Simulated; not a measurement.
Cf3+, configuration [Hg] 5f9 6p5 7s1 (not the ground configuration). Calculated with a radial shooting solver on a logarithmic mesh with Libxc functionals: scalar-relativistic Kohn-Sham, LDA (Slater exchange, Perdew-Wang correlation), spin-polarised, spherical densities, point nucleus; open shells are filled with parallel spins first (spin-orbit coupling, left out, can overturn this in heavy ions).

Normalised radial functions P(r) = r R(r), r in bohr:

```
   r/bohr * 6p down (the largest magnitude, 0.885, reaches the edge; | marks zero)
 0.001303                             *
 0.001766                             *
 0.002412                             *
 0.003295                             |*
 0.004502                             |*
 0.006151                             |*
 0.008403                             | *
  0.01148                             |  *
  0.01556                             |   *
  0.02125                             |    *
  0.02904                             |    *
  0.03967                             |   *
  0.05419                             *
  0.07404                        *    |
   0.1011                     *       |
   0.1371                          *  |
   0.1873                             |     *
   0.2558                             |         *
   0.3495                             |*
   0.4775               *             |
   0.6523                  *          |
   0.8912                             |        *
    1.208                             |                         *
     1.65                             |                          *
    2.254                             |               *
     3.08                             |    *
    4.207                             |*
    5.748                             *
    7.852                             *
```

6p down: eigenvalue -53.902 eV, 4 radial nodes at r = 0.0547, 0.155, 0.353, 0.785 bohr, <r> = 1.58 bohr, 90 % of the charge inside 2.27 bohr.

Run time: the run behind this took 0.44 s of wall time on one thread (processor not recorded).
